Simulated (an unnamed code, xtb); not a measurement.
Energy difference R1 + 2 R2 → P1, each structure at its B3LYP-D3(BJ)/def2-SVP stationary point, reached from a drawn start (curvature not checked).
R1, H6O6Si2 (SMILES O[Si](O)(O)[Si](O)(O)O) (charge 0, multiplicity 1):
```json
[
 {"atom": "O", "x (Å)": "-1.5559", "y (Å)": "1.7334", "z (Å)": "0.8983"},
 {"atom": "Si", "x (Å)": "-1.1931", "y (Å)": "0.1310", "z (Å)": "0.6742"},
 {"atom": "O", "x (Å)": "-1.0932", "y (Å)": "-0.6040", "z (Å)": "2.1573"},
 {"atom": "O", "x (Å)": "-2.4201", "y (Å)": "-0.5756", "z (Å)": "-0.1888"},
 {"atom": "Si", "x (Å)": "0.8173", "y (Å)": "-0.0891", "z (Å)": "-0.4646"},
 {"atom": "O", "x (Å)": "1.8634", "y (Å)": "1.1458", "z (Å)": "-0.0430"},
 {"atom": "O", "x (Å)": "1.5313", "y (Å)": "-1.5532", "z (Å)": "-0.0861"},
 {"atom": "O", "x (Å)": "0.5594", "y (Å)": "-0.0289", "z (Å)": "-2.1157"},
 {"atom": "H", "x (Å)": "-0.8547", "y (Å)": "2.2670", "z (Å)": "1.2924"},
 {"atom": "H", "x (Å)": "-0.7660", "y (Å)": "-1.5122", "z (Å)": "2.1484"},
 {"atom": "H", "x (Å)": "-2.4869", "y (Å)": "-0.3054", "z (Å)": "-1.1131"},
 {"atom": "H", "x (Å)": "2.7305", "y (Å)": "0.8644", "z (Å)": "0.2749"},
 {"atom": "H", "x (Å)": "1.7836", "y (Å)": "-2.0992", "z (Å)": "-0.8414"},
 {"atom": "H", "x (Å)": "1.0844", "y (Å)": "0.6260", "z (Å)": "-2.5928"}
]
```
P1, F2H8O6Si2 (SMILES F.F.O[Si](O)(O)[Si](O)(O)O) (charge 0, multiplicity 1):
```xyz
18

O     -1.2299     2.0275     1.0261
Si    -0.7240     0.4686     0.8980
O     -0.6933    -0.2521     2.3870
O     -1.7706    -0.5101    -0.0180
Si     1.3075     0.2838    -0.2163
O      2.6173     1.2114     0.1867
O      1.7585    -1.3015    -0.1248
O      0.9589     0.7687    -1.8082
H     -2.0058     2.2010     1.5754
H     -0.6437    -1.2197     2.3515
H     -1.8438    -0.2261    -0.9615
H      3.2371     0.8140     0.8107
H      1.0519    -1.9373     0.0973
H      1.7117     0.9839    -2.3769
F     -0.5907    -2.5747     0.6375
H     -1.1972    -1.9002     0.2666
F     -1.4469     0.5011    -2.4163
H     -0.4971     0.6615    -2.3147
```
R2, HF (SMILES F) (charge 0, multiplicity 1):
```xyz
2

F      0.0000     0.0000     0.4624
H      0.0000     0.0000    -0.4624
```

P less R. No zero-point or thermal terms. One arrangement of each flexible species, with no search for the lowest. No counterpoise correction.

Correlated levels freeze the cores.

The values were computed with the unnamed code with Gaussian orbitals; xtb for the GFN methods. Each number belongs to the level named beside it.

Task: Predict the reaction energy from HF/cc-pV(Q+d)Z.

Result: -12.3 kcal/mol

Task: What is the computed reaction energy (CCSD(T)/cc-pV(D+d)Z)?

Result: -37.4 kcal/mol

Task: Estimate the reaction energy that GFN1-xTB returns for this input.

Result: -27.9 kcal/mol
